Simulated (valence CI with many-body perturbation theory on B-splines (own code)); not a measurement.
Results of a calculation; reference values are marked as such.
**Pa²⁸⁺ in three bases**

Method: relativistic CI+MBPT: three valence electrons over a frozen Dirac-Fock core [Kr] 4d10 4f14, radial functions for each j: 9 s, 9 p, 8 d, 6 f, 3 g, 1 h, with the one-electron correlation potential Σ1, the two-electron term Σ2, the three-electron term Σ3, Breit, model QED; selected CI, second order for the rest, scaled by the run's own slope (own B-spline code, finite nucleus).

No measured spectrum was set against this ion. As an estimate, large intervals hold to a few tenths of a per cent, small ones and those within an open d or f shell to about a per cent. The list stops below the first excitations out of the core.

The reference run has the lowest level (5s^2 5p1/2) J=1/2 and an ionisation energy of 902.771 eV. Its largest variational space holds 4358 state functions.

Levels are named by their leading jj configuration (3d3/2^4 stands for four electrons in 3d with j = 3/2), which in mixed levels can hold well under half, so a name can repeat and another be missing. Letters in brackets count levels of one name in rising energy.

Changed runs:
A. basis 6 s, 6 p, 5 d, 3 f, 1 g
B. basis 5 s, 5 p, 4 d, 2 f

Excitation energies of the reference run in cm⁻¹, and shifts in cm⁻¹:

| Level | Reference | A | B |
| --- | --- | --- | --- |
| (5s 5p1/2^2) J=1/2 | 521758 | -24 | -22 |
| (5s^2 5p3/2) J=3/2 | 529767 | -43 | -78 |
| (5s 5p1/2 5p3/2) J=3/2 [a] | 988156 | -195 | -501 |
| (5s 5p1/2 5p3/2) J=5/2 | 1029050 | -87 | -141 |
| (5s 5p1/2 5p3/2) J=3/2 [b] | 1082760 | +10 | +156 |
| (5s 5p1/2 5p3/2) J=1/2 | 1090240 | +17 | +137 |
| Ionisation energy (eV) | 902.771 | -0.027 | -0.066 |

Cost: 3 timed runs behind this took 73 to 90 s of wall time each, on one thread of Arm Neoverse V1. The hosts were shared with other jobs, which can slow a run.
